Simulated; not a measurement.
The numbers below are computed, except where a source is named.
Species: No82+. Configuration: [Ar] 3d2. Code: a radial shooting solver on a logarithmic mesh with Libxc functionals. Model: Dirac Kohn-Sham, PBE, spin-unpolarised, spherical densities, finite nucleus; open shells fill j = l - 1/2 first; Fermi nuclear charge, rms radius 5.9 fm (estimated from 0.836 A^(1/3) + 0.57 fm).

Unscreened Slater integrals over Kohn-Sham orbitals (cm^-1). Large and small components are both included. Empty in this configuration: 3d5/2.

| integral | value |
|---|---|
| F0(3d3/2,3d3/2) | 1812700 |
| F2(3d3/2,3d3/2) | 925480 |
| F0(3d3/2,3p3/2) | 1633100 |
| F2(3d3/2,3p3/2) | 753690 |
| G1(3d3/2,3p3/2) | 743630 |
| G3(3d3/2,3p3/2) | 505440 |
| F0(3d3/2,3p1/2) | 1777600 |
| G1(3d3/2,3p1/2) | 982190 |
| F0(3d3/2,3s1/2) | 1704800 |
| G2(3d3/2,3s1/2) | 681870 |
| F0(3d3/2,3d5/2) | 1770100 |
| F2(3d3/2,3d5/2) | 910350 |
| G2(3d3/2,3d5/2) | 872880 |
| G4(3d3/2,3d5/2) | 565300 |
| F0(3p3/2,3p3/2) | 1531300 |
| F2(3p3/2,3p3/2) | 751550 |
| F0(3p3/2,3p1/2) | 1639000 |
| G2(3p3/2,3p1/2) | 722020 |
| F0(3p3/2,3s1/2) | 1583900 |
| G1(3p3/2,3s1/2) | 1001900 |
| F0(3p3/2,3d5/2) | 1602400 |
| F2(3p3/2,3d5/2) | 759720 |
| G1(3p3/2,3d5/2) | 775090 |
| G3(3p3/2,3d5/2) | 527490 |
| F0(3p1/2,3p1/2) | 1787500 |
| F0(3p1/2,3s1/2) | 1709300 |
| G1(3p1/2,3s1/2) | 1021900 |
| F0(3p1/2,3d5/2) | 1737100 |
| G3(3p1/2,3d5/2) | 625050 |
| F0(3s1/2,3s1/2) | 1648900 |
| F0(3s1/2,3d5/2) | 1670500 |
| G2(3s1/2,3d5/2) | 696950 |
| F0(3d5/2,3d5/2) | 1731600 |
| F2(3d5/2,3d5/2) | 900000 |
| F4(3d5/2,3d5/2) | 583460 |

Run time: the calculation behind this needed 0.06 s of wall time on one thread (processor not recorded).
